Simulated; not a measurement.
Input (B2GP-PLYP/def2-TZVPD):

Input:
```yaml
crystal:
  periodic: [false, false, false]
  atoms:
    - {symbol: Co, position_ang: [0.00000000, 0.00000000, 0.00000000]}
    - {symbol: F, position_ang: [0.00000000, 0.00000000, 1.67326550]}
    - {symbol: F, position_ang: [-0.00000000, -0.00000000, -1.67326550]}
basis:
  gaussian:
    orbitals: def2-TZVPD
hamiltonian:
  xc: {name: B2GP-PLYP}
total_charge: 1
magnetization: {spin_polarized: true, initial_magnetization: 4}
correlation: {electrons: outside_noble_gas}
```

Output:

```
Functional definition: B2GP-PLYP
integrals: 0.12 GiB planned
966 factors; integrals over basis functions are off by at most 7.5e-4 eV
mean field: 0.76 GiB planned
mean field evaluation 1: about -43025.0396 eV, gradient 4.5e1 eV
mean field evaluation 2: about -43025.1993 eV, gradient 4.4e1 eV
mean field evaluation 4: about -43030.3898 eV, gradient 1.3e1 eV
mean field evaluation 8: about -43030.8149 eV, gradient 1.1e0 eV
mean field evaluation 16: about -43030.8314 eV, gradient 2.1e-3 eV
mean field -43030.83136272 eV, -1581.3538852350 hartree, gradient 5.0e-6 eV, S^2 6.018792; 0 other end points of the search recorded, 0 dependent functions left out
11 core orbitals not correlated
reference -43030.83147596 eV, -1581.3538893963 hartree; 13, 9 occupied and 104, 108 virtual orbitals, 966 factors
second order -23.49537261 eV of doubles, -0.00000000 eV of singles
Total energy: -43039.28981010 eV, -1581.6647274426 hartree
```

The spin state was set by rule; other spins were not relaxed.
